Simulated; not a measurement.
The numbers below are computed, except where a source is named.
Rn34+, configuration [Kr] 4d10 4f6. Level of theory: non-relativistic Kohn-Sham, PBE, spin-polarised, spherical densities, point nucleus; open shells are filled with parallel spins first (spin-orbit coupling, left out, can overturn this in heavy ions); relativity is left out, which matters for an element this heavy (a radial shooting solver on a logarithmic mesh with Libxc functionals).

Unscreened Slater integrals over Kohn-Sham orbitals (cm^-1). They are taken over the spin-up orbitals. Empty in this configuration: 5s.

F0(4f,4f): 572330
F2(4f,4f): 303920
F4(4f,4f): 198510
F6(4f,4f): 145300
F0(4f,4d): 545580
F2(4f,4d): 272530
F4(4f,4d): 176940
G1(4f,4d): 282410
G3(4f,4d): 193780
G5(4f,4d): 142050
F0(4f,4p): 538360
F2(4f,4p): 269740
G2(4f,4p): 209410
G4(4f,4p): 154350
F0(4f,4s): 536780
G3(4f,4s): 174340
F0(4f,5s): 350180
G3(4f,5s): 31977
F0(4d,4d): 530730
F2(4d,4d): 272080
F4(4d,4d): 184890
F0(4d,4p): 524070
F2(4d,4p): 269960
G1(4d,4p): 331240
G3(4d,4p): 213140
F0(4d,4s): 522370
G2(4d,4s): 253780
F0(4d,5s): 346030
G2(4d,5s): 35015
F0(4p,4p): 519180
F2(4p,4p): 272530
F0(4p,4s): 517570
G1(4p,4s): 350490
F0(4p,5s): 344530
G1(4p,5s): 33871
F0(4s,4s): 516270
F0(4s,5s): 344060
G0(4s,5s): 24815
F0(5s,5s): 286990

Derived for the open shells (J is the average intra-shell exchange parameter used in DFT+U). 4f: F4/F2 = 0.653, F6/F2 = 0.478, J = (286 F2 + 195 F4 + 250 F6)/6435 = 25170 cm^-1.

Time and hardware: the run behind this took 0.18 s (wall time) on one thread (processor not recorded).
